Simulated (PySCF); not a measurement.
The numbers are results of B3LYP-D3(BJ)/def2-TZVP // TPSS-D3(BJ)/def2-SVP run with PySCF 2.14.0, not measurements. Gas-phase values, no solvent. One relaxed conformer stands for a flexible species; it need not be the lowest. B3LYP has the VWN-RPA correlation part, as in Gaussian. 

Reference species: [Zn(NH2)(OH)] (neutral, multiplicity 1).

| Item | Value |
|---|---|
| charge on the central atom (Mulliken) | 0.52 e |
| mean distance from the central atom to its bonded neighbours | 1.805 Å |
| charge on the central atom (meta-Löwdin) | 1.19 e |

Changed species: [Zn(NH2)2] (Y = NH2; the reference has Y = OH).

Predict the effect on the charge on the central atom (Mulliken), mean distance from the central atom to its bonded neighbours and charge on the central atom (meta-Löwdin).

the charge on the central atom (Mulliken) drops by 0.06 e, to 0.46 e; the mean distance from the central atom to its bonded neighbours goes up by 0.025 Å, to 1.830 Å; the charge on the central atom (meta-Löwdin) decreases by 0.07 e, to 1.12 e.
